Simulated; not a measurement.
Task: Name a neutral molecule of C, I, Si and H with zero-point energy (PBE0-D4/def2-TZVP) between 208 and 224 kJ/mol and LUMO energy (ωB97M-V/def2-TZVPP) between 1.60 and 1.90 eV (PBE0-D4/def2-TZVP geometry).

Result: `C[SiH](C)I` (218.6 kJ/mol, 1.75 eV). Other molecules can fit too; these were computed, each in one conformer that needn't be the lowest.

Wall-clock time of a run on this molecule: PBE0-D4/def2-TZVP vibrational analysis, 2.9 min. It ran on 4 threads of Arm Neoverse V2. Shared host; development build.
